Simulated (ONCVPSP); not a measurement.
## Logarithmic derivatives: lawrencium, ONCV

```
Element                 : Lr (Z = 103)
Generator               : ONCVPSP 4.0.1
Type                    : optimised norm-conserving Vanderbilt (ONCV)
Functional              : PBEsol
Relativity              : fully relativistic
Frozen core             : [Xe] 4f14 5d10
Valence charge          : 25
Reference configuration : 5f14 6s2 6p6 (charge +3)
Partial waves           : 6s: rc 1.75 bohr, ncon 4, nbas 7, qcut 7.1 1/bohr, 3 projectors, debl 1.6 Ha; 6p: rc 2.55 bohr, ncon 4, nbas 9, qcut 4.6 1/bohr, 1 projector; d scattering state at 0.47 Ha: rc 2.60 bohr, ncon 5, nbas 8, qcut 3.9 1/bohr, 1 projector; 5f: rc 1.30 bohr, ncon 5, nbas 9, qcut 15 1/bohr, 3 projectors, debl 1.1 Ha
Local potential         : polynomial inside 0.90 bohr (lpopt 5, dvloc0 1 Ha)
Core correction         : none
```

Open shells are filled in proportion to 2j + 1.

In the s channel the program set the typed energies aside and used -3.544, 0.050, 1.650 Ha. In the d channel the program set the typed energies aside and used -0.849 Ha (j = l + 1/2; the other j can differ). In the f channel the program set the typed energies aside and used -1.323, 0.250, 1.350 Ha (j = l + 1/2; the other j can differ).

The phase is arctan(r·R′/R) of the radial function R(r), unwrapped; energies in Ha, scanned from -5 to 5 Ha. A pole is an energy at which the radial function vanishes at the test radius. The pseudo phase is shifted by a multiple of π to meet the all-electron one at the reference energy, and phase errors are pseudo minus all-electron; the curves can meet again beyond the range given. Levels narrower than the energy grid can be missing from the lists of poles. Where the grid stepped over a known ghost or core level, its pole and its step of π were put in at the level’s energy.

For each channel, where are the poles, and over which energies does the pseudopotential scatter like the atom?

```csv
channel,radius (bohr),reference energy (Ha),"poles, all-electron","poles, pseudo",unbroken range about the reference energy with phases within 0.05 rad,phase error 1 Ha above the reference energy (rad)
s,1.77,-3.54,-2.98,-2.98,the whole range,-0.000
p3/2,2.58,-1.88,"-1.72, 2.15","-1.72, 1.38",below -0.8,-0.031
p1/2,2.58,-2.58,"-2.52, 1.28","-2.52, 1.24",below 2.4,+0.002
d5/2,2.65,-0.85,"-0.31, 3.49","-3.07, -0.31, 3.32",-3.1 to 1.0,-0.001
d3/2,2.65,-0.85,"-0.42, 3.28","-2.50, -0.42, 3.27",-2.5 to 0.8,+0.004
f7/2,1.32,-1.32,-0.12,-0.12,the whole range,-0.000
f5/2,1.32,-1.42,-0.30,-0.30,the whole range,-0.000
```

Note: ghosts flagged at negative energy: s at -531.0 eV, p3/2 at -254.5 eV, d5/2 at -83.5 eV, p1/2 at -196.0 eV, d3/2 at -68.0 eV; no localised positive-energy state flagged. A true bound ghost makes a file unfit for plane-wave use.

Phases in the f5/2 channel:

```tsv
E (Ha)	all-electron	pseudo
-4.96	1.177	1.177
-4.72	1.154	1.154
-4.48	1.128	1.128
-4.24	1.095	1.095
-4.00	1.056	1.056
-3.76	1.006	1.006
-3.52	0.942	0.942
-3.28	0.854	0.854
-3.04	0.731	0.731
-2.80	0.551	0.551
-2.56	0.281	0.281
-2.32	-0.093	-0.093
-2.08	-0.506	-0.506
-1.84	-0.847	-0.847
-1.60	-1.083	-1.083
-1.36	-1.243	-1.243
-1.12	-1.355	-1.355
-0.88	-1.437	-1.437
-0.64	-1.501	-1.501
-0.40	-1.552	-1.552
-0.16	-1.596	-1.596
0.08	-1.634	-1.634
0.32	-1.668	-1.668
0.56	-1.700	-1.700
0.80	-1.732	-1.732
1.04	-1.762	-1.762
1.28	-1.794	-1.794
1.52	-1.827	-1.827
1.76	-1.862	-1.862
2.00	-1.901	-1.901
2.24	-1.944	-1.944
2.48	-1.993	-1.993
2.72	-2.052	-2.052
2.96	-2.122	-2.122
3.20	-2.207	-2.207
3.44	-2.315	-2.315
3.68	-2.451	-2.451
3.92	-2.624	-2.623
4.16	-2.836	-2.836
4.40	-3.082	-3.081
4.64	-3.336	-3.336
4.88	-3.570	-3.570
```

Timing: the ONCVPSP run behind this took 14 s on one thread (processor not recorded).
